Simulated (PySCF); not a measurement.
Compound: (H2In-mu-F)2.
Structure used (PBE0-D3(BJ)/def2-SVP), in Å, numbered top down from 1:
```xyz
8
F2H4In2 angstrom
In     0.0971   -1.0571   -1.3389
H      1.0000   -0.3302   -2.5941
H     -0.7510   -2.4916   -0.9622
F     -1.0758    0.5354   -0.5065
In    -0.0646    1.0348    1.3170
H     -0.9710    0.2832    2.5555
H      0.7806    2.4792    0.9725
F      1.1228   -0.5393    0.4729
```

Jobs on this species (8 atoms, 120 electrons) with PySCF (density fitting). Hardware of each: an AMD EPYC with one thread, no GPU (shared host). Other jobs ran on the host; a repeat could differ by tens of per cent or more. Peak memory is the resident size of the whole Python process, interpreter and libraries included.

| level and settings | work | basis functions | SCF cycles | wall time | peak memory |
| --- | --- | --- | --- | --- | --- |
| PBE0-D3(BJ)/def2-SVP, grid level 1 | geometry optimisation from a GFN2-xTB start shaken at random | 100 | ? | ? | ? |
| PBE0/def2-SVPD | 10 singlets by full TDDFT, 4 Tamm–Dancoff triplets, polarisability, ΔSCF ions, density and orbital grids written | 142 | ? | ? | ? |
| PBE0/pcSseg-1 (def2-TZVP on In) | shieldings, charges and field gradients, density and orbital grids written | 154 | 12 | 44 s | 0.81 GiB |
| wB97X-D/pcSseg-1 (def2-TZVP on In) | shieldings | 154 | 13 | 40 s | 0.84 GiB |

Problem. Fill in the missing figures.

Solution. 
- PBE0-D3(BJ)/def2-SVP, grid level 1; geometry optimisation from a GFN2-xTB start shaken at random: 99 s, 0.40 GiB, 41 SCF cycles
- PBE0/def2-SVPD; 10 singlets by full TDDFT, 4 Tamm–Dancoff triplets, polarisability, ΔSCF ions, density and orbital grids written: 85 s, 0.63 GiB, 11 SCF cycles

Problem. What do all jobs in the table cost together?

Solution. About 4.5 min; the longest takes about 37 % of that, and about 2.5 times as long as the shortest.
